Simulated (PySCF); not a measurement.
C2H6F2Si, SMILES C[Si](C)(F)F. Atoms are numbered in the order given.

```xyz
11

C      1.5689     0.0000     0.9624
Si     0.0000     0.0000    -0.0273
C     -1.5689     0.0000     0.9624
F      0.0000     1.2954    -1.0107
F      0.0000    -1.2954    -1.0107
H      1.6255    -0.8919     1.6068
H      2.4486     0.0000     0.2997
H      1.6255     0.8919     1.6068
H     -2.4486     0.0000     0.2997
H     -1.6255    -0.8919     1.6068
H     -1.6255     0.8919     1.6068
```

Geometry: B3LYP-D3(BJ)/def2-SVP.

Two levels are set side by side: PBE/pcSseg-1 (PySCF) and B3LYP/pcSseg-1 (PySCF). GIAO shifts against CFCl3 (¹⁹F), TMS (²⁹Si), TMS (¹H), TMS (¹³C) at the same level; non-relativistic, no solvent, atoms listed together averaged. Differences are taken from unrounded values.

```
quantity                 B3LYP     PBE  PBE minus B3LYP
----------------------  ------  ------  ---------------
δ(¹³C) of C1, C3 (ppm)    -0.2    -0.1              0.2
δ(²⁹Si) of Si2 (ppm)      14.6    21.3              6.8
δ(¹⁹F) of F4, F5 (ppm)  -155.5  -168.3            -12.9
```

Rough cost on one machine, each run with all the roots and properties that it gave: B3LYP against PBE within a factor of 2.
